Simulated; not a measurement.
# Nudged elastic band run: CH$_{6}$SZn

Input:

```yaml
crystal:
  periodic: [false, false, false]
  atoms:
    - { symbol: Zn, position_ang: [0.585543, -0.928009, 0.576652] }
    - { symbol: H, position_ang: [1.145093, -1.19202, 2.006944] }
    - { symbol: C, position_ang: [0.105271, -0.837927, -1.325738] }
    - { symbol: H, position_ang: [-0.110039, 1.871439, 2.193027] }
    - { symbol: S, position_ang: [-1.067285, 1.38092, 1.371345] }
    - { symbol: H, position_ang: [-0.985141, -0.939755, -1.465167] }
    - { symbol: H, position_ang: [0.401335, 0.129305, -1.769323] }
    - { symbol: H, position_ang: [0.589978, -1.631622, -1.918498] }
    - { symbol: H, position_ang: [-0.664756, 2.14767, 0.330659] }
basis:
  gaussian: { orbitals: def2-SVP }
hamiltonian:
  xc: b3lyp
  dispersion: d4
neb:
  order_check: false
  images: 5
  f_tol: 0.05
  max_iterations: 10
  final_atoms:
    - { symbol: Zn, position_ang: [-0.63708919, 0.35523626, -0.32542946] }
    - { symbol: H, position_ang: [1.25806458, -0.31012863, 2.86023479] }
    - { symbol: C, position_ang: [0.00440724, -0.93721719, -1.63411627] }
    - { symbol: H, position_ang: [0.67738406, 0.10234455, 2.58288309] }
    - { symbol: S, position_ang: [-1.39720985, 1.79899879, 1.16297674] }
    - { symbol: H, position_ang: [-0.70714885, -1.77292226, -1.73186421] }
    - { symbol: H, position_ang: [0.12144775, -0.46895131, -2.62472872] }
    - { symbol: H, position_ang: [0.97912353, -1.35100904, -1.32916609] }
    - { symbol: H, position_ang: [-0.29898026, 2.58364982, 1.03911113] }
  initial_path:
    images:
      - { positions_ang: [[0.585543, -0.928009, 0.576652], [1.145093, -1.19202, 2.006944], [0.105271, -0.837927, -1.325738], [-0.110039, 1.871439, 2.193027], [-1.067285, 1.38092, 1.371345], [-0.985141, -0.939755, -1.465167], [0.401335, 0.129305, -1.769323], [0.589978, -1.631622, -1.918498], [-0.664756, 2.14767, 0.330659]] }
      - { positions_ang: [[0.40408447, -0.58309345, 0.38383451], [0.99620005, -0.83445615, 1.96968491], [0.11296455, -0.92514991, -1.4240305], [-0.05225939, 1.4387592, 2.18578114], [-1.09426368, 1.52050513, 1.46757408], [-0.92384218, -1.17778125, -1.53856195], [0.35343352, -0.08901837, -2.02259895], [0.71030856, -1.68640881, -1.78628988], [-0.50662691, 2.33664461, 0.76450763]] }
      - { positions_ang: [[0.22262594, -0.23817791, 0.19101703], [0.8473071, -0.4768923, 1.93242583], [0.12065811, -1.01237281, -1.52232299], [0.00552022, 1.00607941, 2.17853528], [-1.12124235, 1.66009026, 1.56380316], [-0.86254335, -1.4158075, -1.6119569], [0.30553203, -0.30734174, -2.27587489], [0.83063913, -1.74119563, -1.65408177], [-0.34849782, 2.52561922, 1.19835626]] }
      - { positions_ang: [[0.04116741, 0.10673764, -0.00180046], [0.69841416, -0.11932845, 1.89516674], [0.12835166, -1.09959572, -1.62061549], [0.06329983, 0.57339961, 2.17128942], [-1.14822103, 1.79967538, 1.66003223], [-0.80124453, -1.65383375, -1.68535184], [0.25763055, -0.52566511, -2.52915084], [0.95096969, -1.79598244, -1.52187365], [-0.19036874, 2.71459383, 1.63220489]] }
      - { positions_ang: [[-0.18491812, 0.18957051, -0.1096768], [0.8849643, -0.18292851, 2.21685609], [0.08703685, -1.04546954, -1.62511575], [0.26799457, 0.41638126, 2.30848731], [-1.2312173, 1.79944985, 1.49434707], [-0.7698793, -1.69352992, -1.70085597], [0.21223628, -0.50676051, -2.56101013], [0.9603543, -1.64765797, -1.4576378], [-0.22657258, 2.67094583, 1.43450697]] }
      - { positions_ang: [[-0.41100365, 0.27240339, -0.21755313], [1.07151444, -0.24652857, 2.53854544], [0.04572205, -0.99134336, -1.62961601], [0.47268931, 0.2593629, 2.4456852], [-1.31421357, 1.79922432, 1.32866191], [-0.73851407, -1.73322609, -1.71636009], [0.16684201, -0.48785591, -2.59286943], [0.96973892, -1.49933351, -1.39340194], [-0.26277642, 2.62729783, 1.23680905]] }
      - { positions_ang: [[-0.63708919, 0.35523626, -0.32542946], [1.25806458, -0.31012863, 2.86023479], [0.00440724, -0.93721719, -1.63411627], [0.67738406, 0.10234455, 2.58288309], [-1.39720985, 1.79899879, 1.16297674], [-0.70714885, -1.77292226, -1.73186421], [0.12144775, -0.46895131, -2.62472872], [0.97912353, -1.35100904, -1.32916609], [-0.29898026, 2.58364982, 1.03911113]] }
```

Run as:

```bash
$ dft run input.yaml --threads 2 --pin off --max-ram 3072MiB --backend cpu --events-out ev --progress --plain --runs-dir out
```

Output, in part (warnings, iteration lines, the closing report on the highest movable image, with atoms numbered from 0):

```
NEB end point (image 0): max|allowed force component| = 2.987e-2 eV/Å (the criterion of neb.relax_end_points is 1.000e-2)
NEB end point (image 6): max|allowed force component| = 3.116e-2 eV/Å (the criterion of neb.relax_end_points is 1.000e-2)
NEB iter   1: max|band force component| = 4.026e0 eV/Å  barrier→ = 1.3138 eV  barrier← = 1.9299 eV  Δτ_max = 0.2000 Å  (181 SCF iters)
NEB iter   2: max|band force component| = 1.571e0 eV/Å  barrier→ = 0.7040 eV  barrier← = 1.3201 eV  Δτ_max = 0.1985 Å  (143 SCF iters)
NEB iter   3: max|band force component| = 6.915e-1 eV/Å  barrier→ = 0.7691 eV  barrier← = 1.3852 eV  Δτ_max = 0.1995 Å  (144 SCF iters)
NEB iter   4: max|band force component| = 5.278e-1 eV/Å  barrier→ = 0.7444 eV  barrier← = 1.3605 eV  Δτ_max = 0.1974 Å  (143 SCF iters)
NEB iter   5: max|band force component| = 5.483e-1 eV/Å  barrier→ = 0.6662 eV  barrier← = 1.2824 eV  CI = image 3  Δτ_max = 0.1706 Å  (143 SCF iters)
NEB iter   6: max|band force component| = 2.423e-1 eV/Å  barrier→ = 0.7338 eV  barrier← = 1.3499 eV  CI = image 3  Δτ_max = 0.0615 Å  (142 SCF iters)
NEB iter   7: max|band force component| = 9.500e-2 eV/Å  barrier→ = 0.7289 eV  barrier← = 1.3451 eV  CI = image 3  Δτ_max = 0.1168 Å  (138 SCF iters)
NEB iter   8: max|band force component| = 1.936e-1 eV/Å  barrier→ = 0.7266 eV  barrier← = 1.3427 eV  CI = image 3  Δτ_max = 0.0495 Å  (146 SCF iters)
NEB iter   9: max|band force component| = 3.910e-2 eV/Å  barrier→ = 0.7248 eV  barrier← = 1.3409 eV  CI = image 3  Δτ_max = 0.0000 Å  (279 SCF iters)
Total energy: -60379.88422468 eV, -2218.9198183014 hartree
Atom 0 at     0.158646    -0.186347     0.315460 Å, force    -0.017385    -0.008905    -0.002029 eV/Å
Atom 1 at     0.825341    -0.162110     1.929303 Å, force    -0.003846    -0.004964    -0.000530 eV/Å
Atom 2 at     0.114322    -0.988468    -1.467040 Å, force    -0.025400    -0.025774    -0.039065 eV/Å
Atom 3 at     0.044873     0.596191     2.015902 Å, force     0.014282     0.021900    -0.003238 eV/Å
Atom 4 at    -1.172114     1.622371     1.504581 Å, force     0.013477     0.001160     0.005010 eV/Å
Atom 5 at    -0.888617    -1.412612    -1.642249 Å, force     0.029283     0.002797    -0.005056 eV/Å
Atom 6 at     0.295874    -0.223717    -2.239583 Å, force     0.005326     0.000831     0.022093 eV/Å
Atom 7 at     0.859855    -1.790456    -1.582528 Å, force    -0.007307     0.020566     0.018936 eV/Å
Atom 8 at    -0.238181     2.545148     1.166055 Å, force    -0.008429    -0.007610     0.003878 eV/Å
Dipole moment:     0.249316    -0.051167    -0.112052 e Å
```

The forces met the threshold. Another band between the same ends (5 images) ends at a top of the same energy, where a vibrational analysis finds 1 clearly imaginary mode. The orbitals stay closed-shell, which can raise the energy where a bond breaks towards radicals; this wasn't checked here.

Final band (atoms are numbered from 1 in the order of the input):

```json
{"image": "0", "path coordinate (Å)": "0.00", "energy (eV)": "0.00", "Zn1–H2 (Å)": "1.56", "H4–S5 (Å)": "1.35", "H2–H4 (Å)": "3.32"}
{"image": "1", "path coordinate (Å)": "0.99", "energy (eV)": "0.01", "Zn1–H2 (Å)": "1.56", "H4–S5 (Å)": "1.35", "H2–H4 (Å)": "2.98"}
{"image": "2", "path coordinate (Å)": "1.98", "energy (eV)": "0.08", "Zn1–H2 (Å)": "1.57", "H4–S5 (Å)": "1.36", "H2–H4 (Å)": "2.12"}
{"image": "3", "path coordinate (Å)": "2.97", "energy (eV)": "0.72", "Zn1–H2 (Å)": "1.75", "H4–S5 (Å)": "1.67", "H2–H4 (Å)": "1.09"}
{"image": "4", "path coordinate (Å)": "3.79", "energy (eV)": "-0.24", "Zn1–H2 (Å)": "2.36", "H4–S5 (Å)": "2.38", "H2–H4 (Å)": "0.78"}
{"image": "5", "path coordinate (Å)": "4.61", "energy (eV)": "-0.59", "Zn1–H2 (Å)": "3.15", "H4–S5 (Å)": "2.85", "H2–H4 (Å)": "0.76"}
{"image": "6", "path coordinate (Å)": "5.43", "energy (eV)": "-0.62", "Zn1–H2 (Å)": "3.77", "H4–S5 (Å)": "3.03", "H2–H4 (Å)": "0.76"}
```

Run time: 42 s on 2 threads of AMD EPYC 9R45 96-Core Processor (Zen 5), with other jobs on the host, peak memory 0.22 GiB.
